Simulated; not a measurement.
Input (r2SCAN/def2-TZVPD):

Input:
```yaml
crystal:
  periodic: [false, false, false]
  atoms:
    - {symbol: N, position_ang: [-0.00000000, -0.00000000, -2.37005482]}
    - {symbol: N, position_ang: [-0.00000000, -0.00000000, -1.28238829]}
    - {symbol: H, position_ang: [0.00000000, 0.00000000, 0.00000000]}
    - {symbol: N, position_ang: [0.00000000, 0.00000000, 1.28238829]}
    - {symbol: N, position_ang: [0.00000000, 0.00000000, 2.37005482]}
basis:
  gaussian:
    orbitals: def2-TZVPD
hamiltonian:
  xc: {name: r2SCAN}
total_charge: 2
magnetization: {spin_polarized: true, initial_magnetization: 1}
```

End of the output:

```
integrals: 0.05 GiB planned
767 factors; their error is unknown
mean field: 0.59 GiB planned
mean field evaluation 1: about -5935.3278 eV, gradient 5.3e1 eV
mean field evaluation 2: about -5898.9354 eV, gradient 1.1e2 eV
mean field evaluation 4: about -5944.6552 eV, gradient 2.7e0 eV
mean field evaluation 8: about -5944.6902 eV, gradient 7.0e-1 eV
mean field evaluation 16: about -5944.6850 eV, gradient 2.8e-3 eV
mean field evaluation 32: about -5943.2957 eV, gradient 4.4e-1 eV
mean field evaluation 64: about -5942.7898 eV, gradient 1.1e1 eV
mean field -5944.68496445 eV, -218.4631429914 hartree, gradient 5.5e-5 eV, S^2 0.758327; 8 other end points of the search recorded, 0 dependent functions left out
reference -5944.68497084 eV, -218.4631432262 hartree; 14, 13 occupied and 143, 144 virtual orbitals, 767 factors
Total energy: -5944.68497084 eV, -218.4631432262 hartree
```

This state (charge 2, doublet) is run at the relaxed geometry of the species with charge 1 and multiplicity 1.
